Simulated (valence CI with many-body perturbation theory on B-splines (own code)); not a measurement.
**Which ion has this spectrum?**

A relativistic CI+MBPT calculation for an atom or ion with 41 electrons gives these levels (eV):

```tsv
J	Parity	E	g
5/2	even	0.000	1.26
5/2	even	38.565	1.33
7/2	even	44.319	1.17
3/2	even	45.126	1.14
11/2	even	45.541	1.10
9/2	even	47.889	1.13
5/2	even	49.657	1.13
1/2	even	51.533	1.75
7/2	even	51.693	1.06
3/2	even	60.446	0.80
5/2	even	82.287	1.33
7/2	even	86.763	1.21
11/2	even	87.502	1.09
9/2	even	88.228	1.14
```

The energies are calculated, and their last digits are not significant.

Task: Which is it?
A. Pa50+
B. Ac48+
C. Ra47+
D. At44+

Result: C. Ra47+, ground level (4d3/2^4 4d5/2) J=5/2.

Run time: the calculation behind this took 2.3 min (wall time) on one thread of AMD EPYC 9R45 (Zen 5). The host was shared, so the time is rough.
